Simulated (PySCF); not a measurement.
PySCF input for 2-chloro-3-fluorobuta-1,3-diene (C₄H₄ClF), SMILES C=C(F)C(=C)Cl, M06-2X/def2-TZVP. Geometry optimised at r2SCAN-D4/def2-SVP. One conformer was computed; it need not be the lowest.

```python
import numpy as np
from pyscf import gto, scf, dft, lo
from pyscf.data import radii
from pyscf.prop.polarizability import rks as pol

mol = gto.M(
    atom='''
    C    -1.60132125    1.15004634    0.00000000
    C    -0.27368586    0.98163849    0.00000000
    F     0.53550770    2.05699835    0.00000000
    C     0.48581081   -0.27242022    0.00000000
    C     1.82704844   -0.32806718    0.00000000
    Cl   -0.46577650   -1.73301651    0.00000000
    H    -2.01746997    2.15891264    0.00000000
    H    -2.26403730    0.28641798    0.00000000
    H     2.40082024    0.60003300    0.00000000
    H     2.35220543   -1.28425263    0.00000000
    ''',
    basis='def2-TZVP',
    charge=0,
    spin=0,
    symmetry=True,
    max_memory=1600,
    verbose=4,
)
mf = dft.RKS(mol, xc='m06-2x').density_fit(auxbasis='def2-universal-jkfit')
mf.grids.level = 4
mf.conv_tol = 1e-10
mf.max_cycle = 100
mf.kernel()
mf.analyze()

# [left out here: the lines that compute and print the populations, bond orders and multipoles]
```

Output:

```
PySCF version 2.14.0

[INPUT] verbose = 4
[INPUT] num. atoms = 10
[INPUT] num. electrons = 54
[INPUT] charge = 0
[INPUT] spin (= nelec alpha-beta = 2S) = 0
[INPUT] symmetry True subgroup None
[INPUT] Mole.unit = angstrom
[INPUT] Symbol           X                Y                Z      unit          X                Y                Z       unit  Magmom
[INPUT]  1 C     -1.601321250000   1.150046340000   0.000000000000 AA   -3.026058599946   2.173272613158   0.000000000000 Bohr   0.0
[INPUT]  2 C     -0.273685860000   0.981638490000   0.000000000000 AA   -0.517191319566   1.855027899432   0.000000000000 Bohr   0.0
[INPUT]  3 F      0.535507700000   2.056998350000   0.000000000000 AA    1.011962890596   3.887163520182   0.000000000000 Bohr   0.0
[INPUT]  4 C      0.485810810000  -0.272420220000   0.000000000000 AA    0.918049379253  -0.514799606594   0.000000000000 Bohr   0.0
[INPUT]  5 C      1.827048440000  -0.328067180000   0.000000000000 AA    3.452621167914  -0.619957120658   0.000000000000 Bohr   0.0
[INPUT]  6 Cl    -0.465776500000  -1.733016510000   0.000000000000 AA   -0.880190020258  -3.274926573250   0.000000000000 Bohr   0.0
[INPUT]  7 H     -2.017469970000   2.158912640000   0.000000000000 AA   -3.812465707834   4.079753616462   0.000000000000 Bohr   0.0
[INPUT]  8 H     -2.264037300000   0.286417980000   0.000000000000 AA   -4.278410432800   0.541251539351   0.000000000000 Bohr   0.0
[INPUT]  9 H      2.400820240000   0.600033000000   0.000000000000 AA    4.536892727913   1.133898035701   0.000000000000 Bohr   0.0
[INPUT] 10 H      2.352205430000  -1.284252630000   0.000000000000 AA    4.445024051415  -2.426885745452   0.000000000000 Bohr   0.0

nuclear repulsion = 270.39227619889
point group symmetry = Cs
symmetry origin: [1.39979715e-09 1.74974667e-09 0.00000000e+00]
symmetry axis x: [ 1.00000000e+00 -8.67204786e-10  0.00000000e+00]
symmetry axis y: [8.67204786e-10 1.00000000e+00 0.00000000e+00]
symmetry axis z: [0. 0. 1.]
num. orbitals of irrep A' = 150
num. orbitals of irrep A" = 66
number of shells = 84
number of NR pGTOs = 325
number of NR cGTOs = 216
basis = def2-TZVP
ecp = {}


[settings echo left out]
init E= -715.700299031446
HOMO (A") = -0.261961161859089  LUMO (A") = -0.0770663187935643  gap/eV = 5.03124
cycle= 1 E= -714.758757185748  delta_E= 0.942  |g|= 0.557  |ddm|= 2.57
HOMO (A") = -0.32070815597851  LUMO (A") = -0.0460516476109145  gap/eV = 7.47378
cycle= 2 E= -714.728025080035  delta_E= 0.0307  |g|= 0.715  |ddm|= 0.815
HOMO (A") = -0.303779622228056  LUMO (A") = -0.0218658213701577  gap/eV = 7.67127
cycle= 3 E= -714.824297790973  delta_E= -0.0963  |g|= 0.0601  |ddm|= 0.419
HOMO (A") = -0.310671910550829  LUMO (A") = -0.0262461301700299  gap/eV = 7.73962
cycle= 4 E= -714.825080115001  delta_E= -0.000782  |g|= 0.0347  |ddm|= 0.0834
HOMO (A") = -0.308964640168417  LUMO (A") = -0.0241922987761871  gap/eV = 7.74905
cycle= 5 E= -714.825338356896  delta_E= -0.000258  |g|= 0.00863  |ddm|= 0.0289
HOMO (A") = -0.308367151161237  LUMO (A") = -0.0235169211114421  gap/eV = 7.75117
cycle= 6 E= -714.825353190889  delta_E= -1.48e-05  |g|= 0.00205  |ddm|= 0.00918
HOMO (A") = -0.308609920240372  LUMO (A") = -0.0237293596614805  gap/eV = 7.75199
cycle= 7 E= -714.8253541555  delta_E= -9.65e-07  |g|= 0.00059  |ddm|= 0.00227
HOMO (A") = -0.308568004875495  LUMO (A") = -0.0236685219924784  gap/eV = 7.75251
cycle= 8 E= -714.825354231083  delta_E= -7.56e-08  |g|= 0.000345  |ddm|= 0.00102
HOMO (A") = -0.308563495633106  LUMO (A") = -0.0236656109928965  gap/eV = 7.75247
cycle= 9 E= -714.825354260636  delta_E= -2.96e-08  |g|= 6.09e-05  |ddm|= 0.000348
HOMO (A") = -0.308568958133637  LUMO (A") = -0.0236682283167013  gap/eV = 7.75254
cycle= 10 E= -714.825354261544  delta_E= -9.08e-10  |g|= 2.62e-05  |ddm|= 8.3e-05
HOMO (A") = -0.308567099108771  LUMO (A") = -0.0236660314294852  gap/eV = 7.75255
cycle= 11 E= -714.825354261712  delta_E= -1.68e-10  |g|= 5.89e-06  |ddm|= 2.89e-05
HOMO (A") = -0.308567141072343  LUMO (A") = -0.0236660772184685  gap/eV = 7.75255
cycle= 12 E= -714.825354261722  delta_E= -1.01e-11  |g|= 2.05e-06  |ddm|= 7.22e-06
HOMO (A") = -0.308567209250377  LUMO (A") = -0.0236661459825775  gap/eV = 7.75255
Extra cycle  E= -714.825354261721  delta_E= 6.82e-13  |g|= 2.12e-06  |ddm|= 3.48e-06
converged SCF energy = -714.825354261721
**** SCF Summaries ****
Total Energy =                        -714.825354261721145
Nuclear Repulsion Energy =             270.392276198890158
One-electron Energy =                -1519.302442263864123
Two-electron Energy =                  534.084811803252819
Two-electron Coulomb Energy =          595.841752536177523
DFT Exchange-Correlation Energy =      -61.756940732924747
HOMO-LUMO gap [eV] =                     7.752552810088535
Wave-function symmetry = A'
occupancy for each irrep:     A'   A"
                              22    5
**** MO energy ****
MO #1 (A' #1), energy= -102.657698610041 occ= 2
MO #2 (A' #2), energy= -25.2674102732479 occ= 2
[...]
pop of  1 C 4dxy          0.00086
pop of  1 C 4dyz          0.00012
pop of  1 C 4dz^2         0.00009
pop of  1 C 4dxz          0.00005
pop of  1 C 4dx2-y2       0.00047
pop of  1 C 4f-3          0.00041
pop of  1 C 4f-2          0.00013
pop of  1 C 4f-1          0.00046
pop of  1 C 4f+0          0.00054
pop of  1 C 4f+1          0.00083
pop of  1 C 4f+2          0.00010
pop of  1 C 4f+3          0.00084
pop of  2 F 1s            1.99999
pop of  2 F 2s            1.82885
pop of  2 F 3s            0.00428
pop of  2 F 4s            0.00051
pop of  2 F 5s            0.00002
pop of  2 F 2px           1.80881
pop of  2 F 2py           1.68970
pop of  2 F 2pz           1.92815
pop of  2 F 3px           0.00336
pop of  2 F 3py           0.00210
pop of  2 F 3pz           0.00225
pop of  2 F 4px           0.00030
pop of  2 F 4py           0.00028
pop of  2 F 4pz           0.00040
pop of  2 F 3dxy          0.00300
pop of  2 F 3dyz          0.00100
pop of  2 F 3dz^2         0.00112
pop of  2 F 3dxz          0.00051
pop of  2 F 3dx2-y2       0.00138
pop of  2 F 4dxy          0.00027
pop of  2 F 4dyz          0.00008
pop of  2 F 4dz^2         0.00012
pop of  2 F 4dxz          0.00004
pop of  2 F 4dx2-y2       0.00014
pop of  2 F 4f-3          0.00008
pop of  2 F 4f-2          0.00005
pop of  2 F 4f-1          0.00005
pop of  2 F 4f+0          0.00003
pop of  2 F 4f+1          0.00003
pop of  2 F 4f+2          0.00001
pop of  2 F 4f+3          0.00012
pop of  3 C 1s            1.99995
pop of  3 C 2s            0.98214
pop of  3 C 3s            0.00462
pop of  3 C 4s            0.00075
pop of  3 C 5s            0.00011
pop of  3 C 2px           1.02669
pop of  3 C 2py           0.90611
pop of  3 C 2pz           1.04918
pop of  3 C 3px           0.00474
pop of  3 C 3py           0.00533
pop of  3 C 3pz           0.00113
pop of  3 C 4px           0.00095
pop of  3 C 4py           0.00115
pop of  3 C 4pz           0.00022
pop of  3 C 3dxy          0.00193
pop of  3 C 3dyz          0.00134
pop of  3 C 3dz^2         0.00266
pop of  3 C 3dxz          0.00240
pop of  3 C 3dx2-y2       0.00203
pop of  3 C 4dxy          0.00051
pop of  3 C 4dyz          0.00007
pop of  3 C 4dz^2         0.00013
pop of  3 C 4dxz          0.00009
pop of  3 C 4dx2-y2       0.00045
pop of  3 C 4f-3          0.00025
pop of  3 C 4f-2          0.00006
pop of  3 C 4f-1          0.00067
pop of  3 C 4f+0          0.00062
pop of  3 C 4f+1          0.00085
pop of  3 C 4f+2          0.00012
pop of  3 C 4f+3          0.00116
pop of  4 C 1s            1.99995
pop of  4 C 2s            1.02838
pop of  4 C 3s            0.00375
pop of  4 C 4s            0.00085
pop of  4 C 5s            0.00009
pop of  4 C 2px           1.05804
pop of  4 C 2py           1.13826
pop of  4 C 2pz           0.99114
pop of  4 C 3px           0.00618
pop of  4 C 3py           0.00431
pop of  4 C 3pz           0.00513
pop of  4 C 4px           0.00108
pop of  4 C 4py           0.00046
pop of  4 C 4pz           0.00032
pop of  4 C 3dxy          0.00093
pop of  4 C 3dyz          0.00008
pop of  4 C 3dz^2         0.00222
pop of  4 C 3dxz          0.00093
pop of  4 C 3dx2-y2       0.00241
pop of  4 C 4dxy          0.00067
pop of  4 C 4dyz          0.00002
pop of  4 C 4dz^2         0.00007
pop of  4 C 4dxz          0.00007
pop of  4 C 4dx2-y2       0.00009
pop of  4 C 4f-3          0.00013
pop of  4 C 4f-2          0.00002
pop of  4 C 4f-1          0.00054
pop of  4 C 4f+0          0.00017
pop of  4 C 4f+1          0.00046
pop of  4 C 4f+2          0.00001
pop of  4 C 4f+3          0.00102
pop of  5 Cl 1s           1.99999
pop of  5 Cl 2s           1.99974
pop of  5 Cl 3s           1.86159
pop of  5 Cl 4s           0.00277
pop of  5 Cl 5s           0.00022
pop of  5 Cl 2px          1.99998
pop of  5 Cl 2py          1.99997
pop of  5 Cl 2pz          1.99998
pop of  5 Cl 3px          1.76006
pop of  5 Cl 3py          1.45661
pop of  5 Cl 3pz          1.94115
pop of  5 Cl 4px          0.00347
pop of  5 Cl 4py          0.00360
pop of  5 Cl 4pz          0.00148
pop of  5 Cl 5px          0.00013
pop of  5 Cl 5py          0.00027
pop of  5 Cl 5pz          0.00008
pop of  5 Cl 6px          0.00014
pop of  5 Cl 6py          0.00009
pop of  5 Cl 6pz          0.00004
pop of  5 Cl 3dxy         0.00645
pop of  5 Cl 3dyz         0.00271
pop of  5 Cl 3dz^2        0.00268
pop of  5 Cl 3dxz         0.00182
pop of  5 Cl 3dx2-y2      0.00276
pop of  5 Cl 4dxy         0.00019
pop of  5 Cl 4dyz         0.00009
pop of  5 Cl 4dz^2        0.00001
pop of  5 Cl 4dxz         0.00003
pop of  5 Cl 4dx2-y2      0.00038
pop of  5 Cl 4f-3         0.00023
pop of  5 Cl 4f-2         0.00017
pop of  5 Cl 4f-1         0.00019
pop of  5 Cl 4f+0         0.00013
pop of  5 Cl 4f+1         0.00009
pop of  5 Cl 4f+2         0.00006
pop of  5 Cl 4f+3         0.00036
pop of  6 H 1s            0.84745
pop of  6 H 2s            0.00583
pop of  6 H 3s            0.00284
pop of  6 H 2px           0.00019
pop of  6 H 2py           0.00067
pop of  6 H 2pz           0.00015
pop of  7 H 1s            0.84280
pop of  7 H 2s            0.00522
pop of  7 H 3s            0.00280
pop of  7 H 2px           0.00040
pop of  7 H 2py           0.00053
pop of  7 H 2pz           0.00018
pop of  8 H 1s            0.84254
pop of  8 H 2s            0.00570
pop of  8 H 3s            0.00293
pop of  8 H 2px           0.00030
pop of  8 H 2py           0.00063
pop of  8 H 2pz           0.00016
pop of  9 H 1s            0.84923
pop of  9 H 2s            0.00570
pop of  9 H 3s            0.00288
pop of  9 H 2px           0.00026
pop of  9 H 2py           0.00063
pop of  9 H 2pz           0.00013
 [note: PySCF takes these on meta-Lowdin orbitals]
 ** Mulliken atomic charges  **
charge of    0C =     -0.29856
charge of    1C =      0.29158
charge of    2F =     -0.27701
charge of    3C =      0.00159
charge of    4C =     -0.24776
charge of    5Cl =     -0.04972
charge of    6H =      0.14288
charge of    7H =      0.14806
charge of    8H =      0.14775
charge of    9H =      0.14117
Dipole moment(X, Y, Z, Debye):  0.10570, -0.06542,  0.00000
Mulliken charges [-0.3641  0.2882 -0.2043  0.0325 -0.3127 -0.0774  0.1559  0.1603  0.1643
  0.1573] spin [0. 0. 0. 0. 0. 0. 0. 0. 0. 0.]
lowdin charges [-0.1812 -0.3256  0.1857 -0.4561 -0.1744  0.4047  0.1376  0.1352  0.1409
  0.1333] spin [0. 0. 0. 0. 0. 0. 0. 0. 0. 0.]
meta_lowdin charges [-0.2986  0.2916 -0.277   0.0016 -0.2478 -0.0497  0.1429  0.1481  0.1477
  0.1412] spin [0. 0. 0. 0. 0. 0. 0. 0. 0. 0.]
IAO charges [-0.3559  0.2977 -0.2841 -0.0245 -0.303  -0.0276  0.1732  0.1761  0.1768
  0.1712] spin [0. 0. 0. 0. 0. 0. 0. 0. 0. 0.]
bond order C1-C2: Mayer 1.826, Wiberg (Lowdin) 2.047
bond order C1-F3: Mayer 0.014, Wiberg (Lowdin) 0.165
bond order C2-F3: Mayer 1.013, Wiberg (Lowdin) 1.671
bond order C1-C4: Mayer -0.008, Wiberg (Lowdin) 0.223
bond order C2-C4: Mayer 1.016, Wiberg (Lowdin) 1.212
bond order F3-C4: Mayer -0.030, Wiberg (Lowdin) 0.113
bond order C2-C5: Mayer -0.006, Wiberg (Lowdin) 0.237
bond order C4-C5: Mayer 1.783, Wiberg (Lowdin) 2.054
bond order C2-Cl6: Mayer -0.006, Wiberg (Lowdin) 0.135
bond order C4-Cl6: Mayer 1.107, Wiberg (Lowdin) 1.617
bond order C5-Cl6: Mayer 0.043, Wiberg (Lowdin) 0.212
bond order C1-H7: Mayer 0.964, Wiberg (Lowdin) 0.880
bond order C2-H7: Mayer -0.005, Wiberg (Lowdin) 0.124
bond order C1-H8: Mayer 0.946, Wiberg (Lowdin) 0.877
bond order C2-H8: Mayer 0.004, Wiberg (Lowdin) 0.122
bond order C4-H9: Mayer 0.006, Wiberg (Lowdin) 0.119
bond order C5-H9: Mayer 0.947, Wiberg (Lowdin) 0.872
bond order C4-H10: Mayer -0.009, Wiberg (Lowdin) 0.119
bond order C5-H10: Mayer 0.964, Wiberg (Lowdin) 0.885
dipole / D [ 0.1057 -0.0654  0.    ] traceless quadrupole (Buckingham) / D A [[ 7.3839 -3.5216  0.    ]
 [-3.5216 -2.764   0.    ]
 [ 0.      0.     -4.6199]]
ESP charges [-0.6639  0.4543 -0.1976 -0.0847 -0.366  -0.0513  0.2592  0.2443  0.2022
  0.2035]
Isotropic polarizability 62.5398442371
Polarizability anisotropy 44.0717896932
 [note: both in bohr^3; PySCF takes this anisotropy from the diagonal elements only, leaving out xy = -5.44, so it is a little below the rotation-invariant value]
```

The calculation finished and met its thresholds.
